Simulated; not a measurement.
**Reading a saddle point**

A first-order saddle point of GeH6Se, closed shell, PBE0-D4/def2-TZVP, with one imaginary mode of 1350i cm⁻¹:

```csv
atom,x (Å),y (Å),z (Å)
Ge1,-0.7256,0.4360,-0.2927
H2,0.3092,-0.8222,-1.1247
H3,-1.9029,-0.4453,0.1146
H4,-0.4782,1.6973,0.5507
H5,-0.8757,0.9486,-1.7514
H6,0.6594,-1.0234,-0.2693
Se7,0.9667,-0.8612,1.5629
H8,2.0469,0.0702,1.2102
```

Program: an electronic-structure code. Basis: def2-TZVPP and def2-QZVPP. Cores are frozen in the correlated methods. Filled d shells of the heavier atoms are correlated. The def2 sets are not built for correlating such inner shells, so the correlated values are less sure here. Extrapolation: Hartree–Fock as exp(−7.88 √X), correlation as X^−2.97.

Q: Which contacts change along the imaginary mode, and what lies on either side? (Judge from chemistry; the calculation decides.)

A: By the calculation: The step is GeH₄ + H₂Se → GeH₄Se ([GeH3][SeH]) + H₂, with the molecules in contact on both sides. Shortening one way: Ge1–Se7, H2–H6; lengthening the same way: Ge1–H2, H6–Se7.
```tsv
pair	one side (Å)	saddle (Å)	other side (Å)
Ge1–Se7	4.00	2.83	2.36
H2–H6	3.35	0.95	0.75
Ge1–H2	1.53	1.83	4.00
H6–Se7	1.47	1.86	3.26
```

Q: Which side is lower, and how far does the saddle lie above each? (Judge from chemistry; the value comes from the calculation.)

A: Computed: The side with Ge1–Se7, H2–H6 short is lower by 33.6 kJ/mol; the saddle lies 259.7 kJ/mol above it and 226.1 kJ/mol above the other (CCSD(T) at an estimated basis limit (MP2 extrapolated from triple and quadruple zeta, plus CCSD(T) − MP2 in triple zeta); electronic energies).

The T1 diagnostic stays at or below 0.014.

Labels in which every atom is bracketed show which atoms are joined, not bond orders.

For scale, one of the runs: CCSD(T)/def2-TZVPP, 180 basis functions, launched by `dft run in.yaml --threads 4 --pin off --events-out ev --progress --plain --max-ram 9574MiB`. Time: 45 s of wall clock on 4 CPU threads of an Arm Neoverse V1; the host was shared. Peak host memory: 1.7 GiB.
